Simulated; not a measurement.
```yaml
crystal:
  periodic: [false, false, false]
  atoms:
    - {symbol: Ge, position_ang: [2.228543, -0.794375, 0.111994]}
    - {symbol: Ge, position_ang: [-1.481444, 0.921045, -2.049814]}
    - {symbol: Ge, position_ang: [0.849857, 1.209954, -1.053990]}
    - {symbol: Ge, position_ang: [-1.203062, -0.911830, 1.363797]}
    - {symbol: Te, position_ang: [-1.273708, 1.748899, 0.534277]}
    - {symbol: Te, position_ang: [-0.250306, -1.442305, -1.251301]}
    - {symbol: Te, position_ang: [1.177021, -0.807280, 2.454950]}
basis:
  gaussian: {orbitals: def2-TZVPP, final_grid: {core_spheres: 5, valence_spheres: 4, degree: 11}}
total_charge: -1
magnetization: {spin_polarized: true, initial_magnetization: 9}
hamiltonian: {xc: {name: B3LYP5}}
```

```sh
$ dft run in.yaml --threads 4 --pin off --events-out ev --progress --plain --max-ram 4787MiB
```

Task: Does this run fit into the memory that it is given?

Result: No. It has 342 basis functions, and the program plans for 7 GiB where 5 GiB are given.

Time and hardware: the run behind this (7 atoms in its input) lasted 10 s of wall time on 4 threads of Intel Xeon at 2.5 GHz. The host was shared, so the time is rough. The program was a development build.
